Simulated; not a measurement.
Results at the PBE0-D4/def2-TZVP geometry: size of the dipole moment (B3LYP/def2-TZVPP) 1.90 D; size of the dipole moment (PBE/def2-TZVPP) 1.78 D; LUMO energy (ωB97M-V/def2-TZVPP) 1.99 eV.

Each molecule was computed in one conformer, which needn't be the lowest.

Problem. Which molecule gave them?
A. `FC([SiH3])CCl`
B. `C[SiH2]C(F)Cl`
C. `FC(Cl)C[SiH3]`
D. `F[SiH]([SiH3])OC=S`

Solution. C. The others give `C[SiH2]C(F)Cl`: 1.61, 1.46, 1.87; `F[SiH]([SiH3])OC=S`: 3.24, 3.09, 0.19; `FC([SiH3])CCl`: 2.53, 2.34, 1.82.

B3LYP here is the variant with VWN-RPA as its local correlation; programs differ in this.

Wall-clock time of a run on species here: PBE0-D4/def2-TZVP vibrational analysis, 4.2 min. It ran on 4 threads of Arm Neoverse V1. Shared host; development build.
